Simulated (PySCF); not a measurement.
Dipole response of Rn²⁺ (radon, charge +2)

[Xe] 4f14 5d10 6s2 6p4, high-spin 3P determinant. Calculation: PySCF 2.14, in aug-cc-pwCVTZ-DK3 with one added diffuse shell each of s, d, f type (12s10p9d6f1g, 138 functions); the spin-free X2C one-electron Hamiltonian (Gaussian nucleus). Coupled (time-dependent) response in atomic units; α is the mean over directions.

| method | mean α (bohr³) | α xx, yy, zz | C₆ (like pair) | S(−4) |
| --- | --- | --- | --- | --- |
| UHF | 15.20 | 14.94, 15.73, 14.94 | 130.6 | 34.30 |

S(−4) is the Cauchy moment in α(ω) = α(0) + S(−4) ω² + …

Spin-orbit coupling is absent.

α(iu) at UHF:

```tsv
u (hartree)	α(iu) (bohr³)
0	15.20
0.0500	15.12
0.100	14.87
0.200	13.96
0.300	12.71
0.500	10.01
0.750	7.304
1.00	5.490
1.50	3.471
2.00	2.451
3.00	1.455
5.00	0.6969
```

For an ion, C₆ is the dispersion term alone; charge-induced terms of lower order in 1/R come first.

The components differ because the open shell of this determinant is not spherical; for a pure term their mean is the scalar polarisability.

Spin-orbit coupling is strong in this species (close to jj coupling), so the high-spin LS determinant is a model state, not a physical level.
